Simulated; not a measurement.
The numbers below are computed, except where a source is named.
Minus the highest occupied eigenvalue as an estimate of the ionisation energy, Pt to Pt19+. The LB94 potential has the -1/r tail that LDA and GGA lack but no energy functional. Level of theory: scalar-relativistic Kohn-Sham, LB94 model potential, spin-polarised, spherical densities, finite nucleus; open shells are filled with parallel spins first (spin-orbit coupling, left out, can overturn this in heavy ions); Fermi nuclear charge, rms radius 5.427 fm (a radial shooting solver on a logarithmic mesh with Libxc functionals).

Pt: configuration [Xe] 4f14 5d9 6s1; HOMO 6s up; -e(HOMO) (eV) 10.722; <r> (bohr) 2.78; IE, NIST (eV) 8.959; kind exp.
Pt+: configuration [Xe] 4f14 5d9; HOMO 5d down; -e(HOMO) (eV) 20.697; <r> (bohr) 1.62; IE, NIST (eV) 18.6; kind exp.
Pt2+: configuration [Xe] 4f14 5d8; HOMO 5d down; -e(HOMO) (eV) 32.963; <r> (bohr) 1.54; IE, NIST (eV) 29; kind theory
Pt3+: configuration [Xe] 4f14 5d7; HOMO 5d down; -e(HOMO) (eV) 46.447; <r> (bohr) 1.47; IE, NIST (eV) 43; kind theory
Pt4+: configuration [Xe] 4f14 5d6; HOMO 5d down; -e(HOMO) (eV) 61.041; <r> (bohr) 1.42; IE, NIST (eV) 56; kind theory
Pt5+: configuration [Xe] 4f14 5d5; HOMO 5d up; -e(HOMO) (eV) 77.500; <r> (bohr) 1.38; IE, NIST (eV) 75; kind theory
Pt6+: configuration [Xe] 4f14 5d4; HOMO 5d up; -e(HOMO) (eV) 93.593; <r> (bohr) 1.34; IE, NIST (eV) 91; kind theory
Pt7+: configuration [Xe] 4f14 5d3; HOMO 5d up; -e(HOMO) (eV) 110.43; <r> (bohr) 1.30; IE, NIST (eV) 109; kind theory
Pt8+: configuration [Xe] 4f14 5d2; HOMO 5d up; -e(HOMO) (eV) 127.97; <r> (bohr) 1.27; IE, NIST (eV) 126; kind theory
Pt9+: configuration [Xe] 4f14 5d1; HOMO 5d up; -e(HOMO) (eV) 146.23; <r> (bohr) 1.24; IE, NIST (eV) 145; kind semi-emp.
Pt10+: configuration [Xe] 4f14; HOMO 5p; -e(HOMO) (eV) 226.67; <r> (bohr) 1.02; IE, NIST (eV) 220; kind semi-emp.
Pt11+: configuration [Kr] 4d10 4f14 5s2 5p5; HOMO 5p down; -e(HOMO) (eV) 248.96; <r> (bohr) 1.00; IE, NIST (eV) 245; kind theory
Pt12+: configuration [Kr] 4d10 4f14 5s2 5p4; HOMO 5p down; -e(HOMO) (eV) 271.85; <r> (bohr) 0.988; IE, NIST (eV) 269; kind theory
Pt13+: configuration [Kr] 4d10 4f14 5s2 5p3; HOMO 5p up; -e(HOMO) (eV) 296.04; <r> (bohr) 0.979; IE, NIST (eV) 293; kind theory
Pt14+: configuration [Kr] 4d10 4f14 5s2 5p2; HOMO 5p up; -e(HOMO) (eV) 319.64; <r> (bohr) 0.966; IE, NIST (eV) 332; kind theory
Pt15+: configuration [Kr] 4d10 4f14 5s2 5p1; HOMO 5p up; -e(HOMO) (eV) 343.78; <r> (bohr) 0.952; IE, NIST (eV) 358; kind theory
Pt16+: configuration [Kr] 4d10 4f14 5s2; HOMO 4f; -e(HOMO) (eV) 415.99; <r> (bohr) 0.492; IE, NIST (eV) 392; kind theory
Pt17+: configuration [Kr] 4d10 4f13 5s2; HOMO 5s down; -e(HOMO) (eV) 455.41; <r> (bohr) 0.850; IE, NIST (eV) 445; kind theory
Pt18+: configuration [Kr] 4d10 4f12 5s2; HOMO 5s down; -e(HOMO) (eV) 486.34; <r> (bohr) 0.837; IE, NIST (eV) 479; kind theory
Pt19+: configuration [Kr] 4d10 4f12 5s1; HOMO 5s up; -e(HOMO) (eV) 515.89; <r> (bohr) 0.829; IE, NIST (eV) 507; kind theory

Reference values: NIST Atomic Spectra Database (exp. = measured, semi-emp. = semi-empirical, theory = theoretical value adopted there). Open shells are spherical and high-spin; term and fine-structure splittings are not resolved. Spin-orbit splitting is averaged out at the scalar-relativistic level.

Cost: 20 timed runs behind this took 0.3 to 5.7 s of wall time each (median 0.34 s), on one thread (processor not recorded).
